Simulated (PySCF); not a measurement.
Ra(NH2)2 relaxed at several levels

Computed with PySCF 2.14.0, def2-SVP on the ligands, density fitting, scalar-relativistic core potentials, no spin-orbit coupling, vacuum. Each row is relaxed at its own level from the same template. Distances are means of the shortest metal–ligand contacts, charges and spins Mulliken's; removal energies are rigid, with the ligand's formal charge and no counterpoise, so too large; for an anion taken off a cation in vacuum most of it is the attraction of opposite charges, and multiply charged cations can part far more cheaply with an electron moved from ligand to metal.

```csv
level,basis on the metal,point group,M–NH2 (Å),charge on M (e),dipole (D),HOMO–LUMO gap (eV),removal of one NH2 (eV),"strongest infrared band, degenerate modes summed (cm⁻¹)",unstable modes (below −25 cm⁻¹)
TPSS,CRENBL with ECP78,C2v,2.511,0.90,5.73,1.82,8.47,–,not given
```

What does the calculation give for B3LYP, CRENBL with ECP78?

point group: nearly C2v, M–NH2 (Å): 2.516, charge on M (e): 0.93, dipole (D): 5.94, HOMO–LUMO gap (eV): 2.90, removal of one NH2 (eV): 8.46, strongest infrared band, degenerate modes summed (cm⁻¹): 484, unstable modes (below −25 cm⁻¹): 0.
```xyz
7

Ra   -1.3471    0.1547    0.0099
N     0.1673   -0.1303    1.9994
H     1.1853   -0.2557    1.9702
H    -0.0396   -0.1404    3.0042
N     0.1586    0.0772   -2.0030
H     1.1798   -0.0170   -1.9728
H    -0.0436    0.1105   -3.0079
```

Moved off a saddle point of the template and relaxed again: B3LYP, TPSS. One start shape was tried for each, so a minimum needn't be the lowest isomer.

Cost: 4 timed runs behind this (inputs of 7 atoms) took 0.7 to 94 s of wall time each, on 2 threads of Arm Neoverse V1 or Intel Xeon 6975P-C (Granite Rapids). The hosts were shared, so the times are rough.
